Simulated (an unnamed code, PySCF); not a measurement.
Mean bond length (Å) of eight silicon and germanium compounds: PBE-D3(BJ) beside TPSSh-D3(BJ), computed with the unnamed code and PySCF for isolated molecules in the bases named; differences from unrounded values. The eight are the first of their class met in an unordered collection, after screening for sound electronic states; none was chosen by its value. Each level has its own optimised geometry.

```csv
molecule,basis,TPSSh-D3(BJ),PBE-D3(BJ),difference
"oxadisiletane (CH₆OSi₂), SMILES C1O[SiH2][SiH2]1",def2-SVP,1.560,1.571,0.011
"C2H8FNSi2, SMILES N[SiH2]/C(F)=C\[SiH3]",def2-SVP,1.446,1.455,0.010
"CH₆GeS, SMILES C[S][GeH3]",def2-SVP,1.497,1.507,0.009
"F₂H₄SSi₂, SMILES F[SiH](F)S[SiH3]",def2-SVP,1.681,1.694,0.013
"CH5FO2Si2, SMILES O[Si@]1(F)CO[SiH2]1",def2-SVP,1.532,1.542,0.010
"Ge(H)(Br)(NH2)2 (BrGeH5N2), SMILES [NH2][GeH]([NH2])[Br]",def2-SVP,1.452,1.461,0.009
"C3H8OSi, SMILES OC1C[SiH2]C1",def2-SVP,1.368,1.376,0.008
"CH8O3Si2, SMILES C[Si](O)(O)[SiH2]O",def2-SVP,1.421,1.430,0.009
```

PBE-D3(BJ) lies below TPSSh-D3(BJ) in 0 and above it in 8 of the eight; the mean signed difference is 0.010 and the largest 0.013 Å.
